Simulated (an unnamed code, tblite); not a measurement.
Forces on the cluster C₁₀ at its PBE-D4/def2-SVP geometry. Total charge 0; singlet.

The xTB rows come from tblite. The restricted singlet is unstable towards broken spin symmetry in Hartree–Fock (as tested in another run); at PBE-D4/def2-TZVP this wasn't settled. Another isomer (singlet) lies 4.16 eV lower at PBE0-D4/def2-TZVP; other spin states weren't run for this one.

GFN1-xTB (tblite), largest force 1.33 eV/Å:

```xyz
10
positions Å, forces eV/Å
C     0.061   -1.653    0.335    0.185   -0.073    0.260
C     0.873   -1.147   -0.886    0.323    0.012    0.053
C     1.216   -0.872    0.442   -0.221    0.030   -0.133
C     0.928    1.226    1.128   -0.082    0.154    0.013
C    -1.734    0.744   -0.838    1.042   -0.739    0.371
C    -0.109    1.985    0.760   -0.142   -1.132   -0.571
C    -1.352   -0.469   -1.096   -0.144    0.952    0.319
C     1.699    0.197    1.209   -0.856    0.137   -0.511
C    -0.554   -1.554   -1.018   -0.099    0.193    0.008
C    -1.029    1.542   -0.037   -0.007    0.466    0.193
```

GFN2-xTB (tblite), largest force 1.62 eV/Å:

```
C -0.376 -0.506 0.903
C 0.747 0.193 -0.786
C 0.125 0.627 0.344
C -0.323 0.209 -0.124
C 1.337 -0.694 0.586
C 0.000 -1.396 -0.588
C -0.037 0.877 0.358
C -0.998 -0.085 -0.698
C -0.379 0.413 -0.087
C -0.095 0.362 0.091
```

PBE-D4/def2-TZVP (unnamed code), largest force 0.59 eV/Å:

```
C 0.087 0.153 0.190
C 0.141 0.190 0.107
C -0.317 0.112 -0.163
C -0.137 -0.343 -0.233
C 0.433 -0.323 0.139
C -0.073 -0.464 -0.245
C 0.251 0.400 0.352
C -0.406 0.282 -0.152
C -0.272 0.221 -0.097
C 0.293 -0.229 0.101
```

Wall times with 10 atoms in the input: PBE-D4/def2-TZVP single point in the unnamed code, 4.4 s on 4 threads, on Arm Neoverse V2. The times give a sense of scale. The hosts were shared, so the times are rough. The unnamed code was a development build.
